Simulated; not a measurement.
Problem. Charge is removed step by step from the 1s level of the selenium ion Se9+, starting from [Ar] 3d7. Code: a radial shooting solver on a logarithmic mesh with Libxc functionals. Model: scalar-relativistic Kohn-Sham, PBE, spin-unpolarised, spherical densities, finite nucleus; Fermi nuclear charge, rms radius 4.14 fm. At the starting occupation the eigenvalue is -12712.1 eV. Estimate the energy to remove one whole electron from this level, the eigenvalue at the end, and how far E(n) bends from a straight line.

Solution. Delta-SCF 12930.1 eV; final eigenvalue -13153.9 eV; the deviation from the straight line is -55.272 eV at 0.5 electron removed, the largest on the grid computed. Slater's transition state (half an electron removed) gives 12934.3 eV. Integrating minus the eigenvalue over the occupation (Janak's theorem) gives 12933.9 eV. In this scalar-relativistic scheme the density is built from large components alone, so the theorem holds only approximately. The mean slope of the eigenvalue, de/dn, is 442 eV per electron.

Cost: 11 timed runs behind this took 0.06 to 0.07 s of wall time each (median 0.06 s), on one thread (processor not recorded).
